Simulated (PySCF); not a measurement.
All values below come from PBE-D3(BJ)/def2-TZVP // PBE-D3(BJ)/def2-SVP (PySCF). Gas-phase values, no solvent. One relaxed conformer stands for a flexible species; it need not be the lowest. Excitations are Tamm–Dancoff values on a coarser integration grid. The basis has no diffuse functions, so Rydberg states are missing or too high.

Reference species (SMILES): `Bc1cc(B)c2ccccc2n1` (neutral, multiplicity 1).

The HOMO–LUMO gap is 2.15 eV and the T1 excitation (TDA) comes out as 1.91 eV.

Changed species: `Bc1ccc2nc(B)ccc2c1`.

**Question.** What does the change do to the HOMO–LUMO gap and T1 excitation (TDA)?

**Answer.** the HOMO–LUMO gap goes up by 0.03 eV, to 2.18 eV; the T1 excitation (TDA) goes up by 0.12 eV, to 2.03 eV.
